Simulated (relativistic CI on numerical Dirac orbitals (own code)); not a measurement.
Forbidden lines of Mt34+

These numbers are calculated, not measured: Dirac-Coulomb-Breit CI, orbitals from a KLI potential per configuration, model QED, unscaled Slater integrals (own radial code, finite nucleus).

Configuration list (outside the closed core [Kr] 4d10): 4f14 5s2 5p6 5d7, 4f14 5s2 5p6 5d6 5f, 4f14 5s2 5p5 5d8, 4f14 5s2 5p6 5d6 6s, 4f14 5s2 5p6 5d6 5g, 4f14 5s2 5p5 5d7 5f, 4f14 5s 5p6 5d8, 4f14 5s2 5p6 5d5 5f 6s, 4f14 5s2 5p6 5d6 6p, 4f14 5s2 5p5 5d7 5g, 4f14 5s 5p6 5d7 5f, 4f14 5s2 5p6 5d5 6s 6p, 4f14 5s2 5p6 5d6 6d, 4f14 5s2 5p5 5d7 6s, 4f14 5s2 5p6 5d6 7s, 4f14 5s 5p6 5d7 6s, 4f13 5s2 5p6 5d8, 4f14 5s2 5p6 5d5 6s2, 4f14 5s2 5p6 5d4 5f 6s2, 4f14 5s2 5p6 5d4 5g 6s2, 4f14 5s2 5p5 5d5 5f 6s2, 4f14 5p6 5d9, 4f14 5p5 5d10, 4f14 5p5 5d9 5f. Double excitations out of closed p, d and f shells are left out; levels of such configurations are missing from the list, as are those of other unlisted configurations, and high levels can miss mixing partners. These lack a partner that the ground configuration has and come out too high: 4f14 5s2 5p5 5d7 5g, 4f14 5s2 5p5 5d7 6s, 4f13 5s2 5p6 5d8.

```tsv
λ vac (nm)	Lower	Upper	Type	A (s⁻¹)	E lower (cm⁻¹)	E upper (cm⁻¹)
5.1874	4f14 5s2 5p6 5d7 4F_9/2 [1]	4f14 5s2 5p6 5d6 6s 4P_5/2 [142]	E2	6.22e+07	0	1927750
5.1972	4f14 5s2 5p6 5d7 4F_9/2 [1]	4f14 5s2 5p6 5d6 6s 2F_7/2 [139]	E2	9.67e+07	0	1924128
5.2434	4f14 5s2 5p6 5d7 2P_3/2 [2]	4f14 5s2 5p6 5d6 6s 2D_3/2 [150]	E2	9.67e+07	32385	1939561
5.2514	4f14 5s2 5p6 5d7 4F_9/2 [1]	4f14 5s2 5p6 5d6 6s 4F_9/2 [126]	E2	5.19e+07	0	1904264
5.2760	4f14 5s2 5p6 5d7 2P_3/2 [2]	4f14 5s2 5p6 5d6 6s 4P_5/2 [142]	E2	1.04e+07	32385	1927750
5.2861	4f14 5s2 5p6 5d7 2P_3/2 [2]	4f14 5s2 5p6 5d6 6s 2F_7/2 [139]	E2	2.11e+07	32385	1924128
5.3080	4f14 5s2 5p6 5d7 2D_5/2 [3]	4f14 5s2 5p6 5d6 6s 2D_3/2 [150]	E2	4.62e+07	55622	1939561
5.3415	4f14 5s2 5p6 5d7 2D_5/2 [3]	4f14 5s2 5p6 5d6 6s 4P_5/2 [142]	E2	1.15e+07	55622	1927750
5.3519	4f14 5s2 5p6 5d7 2D_5/2 [3]	4f14 5s2 5p6 5d6 6s 2F_7/2 [139]	E2	4.73e+07	55622	1924128
5.4094	4f14 5s2 5p6 5d7 2D_5/2 [3]	4f14 5s2 5p6 5d6 6s 4F_9/2 [126]	E2	4.47e+06	55622	1904264
6.1499	4f14 5s2 5p6 5d7 4F_9/2 [1]	4f14 5s2 5p6 5d6 5f 4H°_13/2 [38]	M2	6.40e+04	0	1626052
29.900	4f14 5s2 5p6 5d7 4P_5/2 [7]	4f14 5s2 5p6 5d7 2D_5/2 [18]	M1	1.62e+05	279313	613761
33.336	4f14 5s2 5p6 5d7 4F_7/2 [4]	4f14 5s2 5p6 5d7 2G_7/2 [17]	M1	1.13e+05	249806	549779
33.502	4f14 5s2 5p6 5d7 2F_5/2 [11]	4f14 5s2 5p6 5d7 2D_5/2 [18]	M1	1.43e+05	315271	613761
34.458	4f14 5s2 5p6 5d7 4F_5/2 [13]	4f14 5s2 5p6 5d7 2D_3/2 [19]	M1	6.13e+05	519896	810102
35.434	4f14 5s2 5p6 5d7 4F_9/2 [5]	4f14 5s2 5p6 5d7 2G_7/2 [17]	M1	1.56e+05	267566	549779
35.577	4f14 5s2 5p6 5d7 4P_3/2 [14]	4f14 5s2 5p6 5d7 2D_3/2 [19]	M1	3.19e+05	529023	810102
36.227	4f14 5s2 5p6 5d7 4F_9/2 [5]	4f14 5s2 5p6 5d7 2H_9/2 [15]	M1	2.23e+05	267566	543606
37.025	4f14 5s2 5p6 5d7 4F_7/2 [4]	4f14 5s2 5p6 5d7 4F_5/2 [13]	M1	6.10e+05	249806	519896
37.374	4f14 5s2 5p6 5d7 4F_9/2 [1]	4f14 5s2 5p6 5d7 4F_9/2 [5]	M1	2.29e+05	0	267566
39.321	4f14 5s2 5p6 5d7 2H_11/2 [9]	4f14 5s2 5p6 5d7 2H_9/2 [15]	M1	1.34e+05	289291	543606
39.445	4f14 5s2 5p6 5d7 4P_3/2 [6]	4f14 5s2 5p6 5d7 4P_3/2 [14]	M1	2.99e+05	275503	529023
39.688	4f14 5s2 5p6 5d7 2P_3/2 [2]	4f14 5s2 5p6 5d7 4P_1/2 [8]	M1	2.69e+05	32385	284348
40.031	4f14 5s2 5p6 5d7 4F_9/2 [1]	4f14 5s2 5p6 5d7 4F_7/2 [4]	M1	3.65e+05	0	249806
40.046	4f14 5s2 5p6 5d7 4P_5/2 [7]	4f14 5s2 5p6 5d7 4P_3/2 [14]	M1	2.92e+05	279313	529023
40.498	4f14 5s2 5p6 5d7 2P_3/2 [2]	4f14 5s2 5p6 5d7 4P_5/2 [7]	M1	1.05e+05	32385	279313
41.132	4f14 5s2 5p6 5d7 2P_3/2 [2]	4f14 5s2 5p6 5d7 4P_3/2 [6]	M1	1.78e+05	32385	275503
41.427	4f14 5s2 5p6 5d6 5f 4I°_15/2 [39]	4f14 5s2 5p6 5d6 5f 2K°_15/2 [108]	M1	1.43e+05	1634703	1876094
44.704	4f14 5s2 5p6 5d7 2D_5/2 [3]	4f14 5s2 5p6 5d7 4P_5/2 [7]	M1	1.02e+05	55622	279313
45.479	4f14 5s2 5p6 5d7 2D_5/2 [3]	4f14 5s2 5p6 5d7 4P_3/2 [6]	M1	1.80e+05	55622	275503
```

Terms are leading LS components. Brackets give the number of a level in order of energy, since labels repeat. The list gives strong lines, with weight on those to low levels, among the lowest 400 of 9178 levels, so that lines to higher ones, which can be the strongest, are missing. Levels whose partners in the same complex of configurations lie outside the list can be far off, and so can their lines. Rates are taken at the computed energies, electric ones in the length gauge.

At this charge energies of transitions that change n are usually good to better than 1 %, and those within a shell (Δn = 0) to a few per cent. Terms inside the open d or f shell come out 10 to 20 % too wide with unscaled integrals.

LS names give the leading component of a level, which can be under half, so a name can repeat, a term be missing and a line seem to break the LS rules.

The calculation behind this took 13 s of wall time on one thread of Intel Xeon Platinum 8488C (Sapphire Rapids). The host was shared with other jobs, which can slow a run.
